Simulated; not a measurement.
C3H5FGe can be A, `[F][GeH2][C]1=CC1`, or B, `[CH3][GeH2][C]#CF`.

Program: an electronic-structure code. Geometries: PBE0-D4/def2-TZVP. ΔE: electronic, gas phase. CCSD(T)/CBS adds triple-zeta CCSD(T) − MP2 to the extrapolated MP2 energy (def2 sets, frozen cores). DFT in def2-TZVPP. B3LYP here is the variant with VWN-RPA as its local correlation; programs differ in this. For Ge outer-core shells are correlated without core-valence functions, which leaves a few kJ/mol of doubt a bond. Scalar relativity is left out up to krypton. One conformer a species, not always the lowest.

**Question.** Which isomer does CCSD(T)/CBS put lower? Give the gap. (Estimate.)

**Answer.** The program gave: A, by 18.6 kcal/mol.

**Question.** Give E(B) − E(A) in kcal/mol with B3LYP, BLYP-D4, PBE-D4, LDA (SPW92), CCSD/def2-TZVPP, ωB97M-V, B2PLYP. (Best estimate.)

**Answer.** Computed: B3LYP 17.6, BLYP-D4 16.9, PBE-D4 19.3, LDA (SPW92) 19.4, CCSD/def2-TZVPP 17.4, ωB97M-V 18.9, B2PLYP 17.6. None reverses the order clearly.

**Question.** Does the order hold for the free energy at 298.15 K (harmonic terms from PBE0-D4)? (An estimate is asked.)

**Answer.** The calculation gave: Yes: G(B) − G(A) = +17.7 kcal/mol, for one conformer each. Modes under 60 cm⁻¹, often nearly free rotors, make the harmonic entropy too high.

Largest T1 diagnostic: 0.012.

From BLYP to BHLYP (50 % exact exchange), in def2-TZVPP and without D4, E(B) − E(A) moves by +2.5 kcal/mol. Leaving LDA and LC-ωPBE aside and taking each functional with its dispersion term where it has one, the values, not all of them listed here, spread over 3.9 kcal/mol, from BLYP-D4 to B97M-V.

Wall-clock times of runs on species here (10 atoms): BLYP-D4/def2-TZVPP single point (2 runs), 1 to 3.1 s each; PBE0-D4/def2-TZVPP single point (2 runs), 1.6 to 4.8 s each; wB97M-V/def2-TZVPP single point (2 runs), 4.9 to 16 s each; PBE0-D4/def2-TZVP vibrational analysis (2 runs), 80 s to 3.6 min each. They ran on 4 threads of Intel Xeon 6975P-C or Intel Xeon Platinum 8488C. The hosts were shared, so the times are rough. The program was a development build.
